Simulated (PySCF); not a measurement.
Job file and geometry (Å, from GFN2-xTB) of an NMR shielding run on `CN[SiH2]SCC(C)C`, C$_{5}$H$_{15}$NSSi, GIAO PBE0/pcSseg-1 NMR shielding, non-relativistic, gas phase in PySCF; density fitting, a coarse starting grid and PySCF grid level 2 are the driver's defaults:

```
$ OMP_NUM_THREADS=1 python probes_run.py task.json out

{"job": {"kind": "nmr", "xc": "PBE0", "basis": "pcSseg-1"}, "charge": 0, "multiplicity": 1}
C      4.017070     0.477596     0.495933
N      2.588033     0.369470     0.669435
Si     1.812667    -1.097986     1.094846
S     -0.276354    -0.658997     1.219906
C     -0.611958    -0.261836    -0.541086
C     -2.054138     0.178453    -0.776192
C     -3.032127    -0.926699    -0.390228
C     -2.365711     1.464842    -0.017708
H      4.386974    -0.450948     0.068262
H      4.540169     0.648640     1.442291
H      4.251774     1.297152    -0.185205
H      2.182351     1.234514     0.999155
H      2.050695    -2.030794    -0.004426
H      2.112730    -1.698741     2.390951
H     -0.392107    -1.162246    -1.115553
H      0.080858     0.527336    -0.832579
H     -2.148875     0.373059    -1.852934
H     -4.053877    -0.620840    -0.601937
H     -2.943511    -1.140748     0.671952
H     -2.819715    -1.838270    -0.944700
H     -3.389149     1.778638    -0.208375
H     -2.244486     1.299836     1.049999
H     -1.696067     2.265555    -0.324985
```

Q: Write the output of this run.

A: 
```
coarse grid: 19040 points
cycle   1  E = -941.2958378391  dE =  5.994e-01  |g| = 5.034e-01  |ddm| = 4.107e+00
cycle   2  E = -941.2708352315  dE =  2.500e-02  |g| = 6.147e-01  |ddm| = 1.109e+00
cycle   3  E = -941.3598870071  dE = -8.905e-02  |g| = 7.010e-02  |ddm| = 6.519e-01
cycle   4  E = -941.3608127629  dE = -9.258e-04  |g| = 3.056e-02  |ddm| = 9.819e-02
cycle   5  E = -941.3610124313  dE = -1.997e-04  |g| = 6.357e-03  |ddm| = 3.161e-02
cycle   6  E = -941.3610213288  dE = -8.897e-06  |g| = 1.722e-03  |ddm| = 8.478e-03
final grid: 171288 points
cycle   7  E = -941.4086938226  dE = -4.607e-05  |g| = 1.069e-02  |ddm| = 3.330e-02
cycle   8  E = -941.4086745622  dE =  1.926e-05  |g| = 1.379e-02  |ddm| = 2.172e-02
cycle   9  E = -941.4087221530  dE = -4.759e-05  |g| = 1.113e-03  |ddm| = 1.338e-02
cycle  10  E = -941.4087224467  dE = -2.938e-07  |g| = 2.401e-04  |ddm| = 1.311e-03
cycle  11  E = -941.4087224588  dE = -1.211e-08  |g| = 5.836e-05  |ddm| = 2.215e-04
cycle  12  E = -941.4087224596  dE = -7.999e-10  |g| = 2.117e-05  |ddm| = 9.019e-05
converged SCF energy = -941.4087224596

GIAO shielding tensors (ppm)
atom      isotropic    diamagn.    paramagn.     s11        s22        s33       span
  0 C      156.132     237.452     -81.320    131.541    148.936    187.919     56.378
  1 N      245.195     327.813     -82.618    195.077    250.705    289.803     94.726
  2 Si     372.445     882.675    -510.230    326.394    363.701    427.240    100.847
  3 S      679.500    1062.240    -382.740    600.565    643.757    794.178    193.614
  4 C      143.445     256.577    -113.133    116.703    150.582    163.049     46.346
  5 C      155.057     246.967     -91.910    148.627    153.626    162.918     14.291
  6 C      164.539     248.080     -83.542    146.220    160.485    186.911     40.691
  7 C      164.639     249.053     -84.414    146.109    160.852    186.955     40.847
  8 H       29.245      26.739       2.506     24.969     27.327     35.438     10.469
  9 H       28.806      24.279       4.526     23.157     26.705     36.555     13.398
 10 H       28.818      26.788       2.031     23.306     26.902     36.247     12.941
 11 H       31.893      37.248      -5.355     21.881     33.098     40.699     18.817
 12 H       26.625      31.833      -5.208     23.151     25.226     31.499      8.348
 13 H       26.477      30.067      -3.591     22.094     24.628     32.707     10.613
 14 H       28.985      36.051      -7.067     23.028     29.171     34.755     11.727
 15 H       28.689      37.200      -8.512     21.473     30.745     33.848     12.375
 16 H       29.642      32.730      -3.088     25.902     26.780     36.243     10.340
 17 H       30.790      28.998       1.792     26.070     28.350     37.949     11.879
 18 H       30.138      31.109      -0.971     25.158     31.630     33.625      8.467
 19 H       30.777      30.441       0.336     26.116     28.323     37.893     11.777
 20 H       30.823      29.991       0.832     26.033     28.495     37.940     11.907
 21 H       30.154      32.063      -1.908     25.353     31.627     33.484      8.131
 22 H       30.875      31.954      -1.080     26.140     28.714     37.771     11.632
```

Q: Turn these shieldings into chemical shifts. δ = σ(ref) − σ, references computed at the same level: ¹³C (σref 186.93) and ²⁹Si (σref 349.16) and ¹H (σref 31.72) against TMS; ¹⁵N (σref 267.73) vs NH3; ³³S (σref 503.73) against CS2.

A: Averaging equivalent atoms: C 4: 43.5; C 5: 31.9; C 0: 30.8; C 6/7: 22.3; N 1: 22.5; Si 2: -23.3; S 3: -176; H 12/13: 5.17; H 14/15: 2.88; H 8/9/10: 2.76; H 16: 2.08; H 17/18/19/20/21/22: 1.12; H 11: -0.18 ppm. Experimental scales use liquid or dissolved standards, which lie at an offset from isolated NH3 (liquid NH3: subtract about 20 ppm).

Size and cost of the density-fitted run: 225 basis functions, 78 s wall time on 1 thread of an Arm Neoverse N1, shared host; peak memory 1.1 GiB.
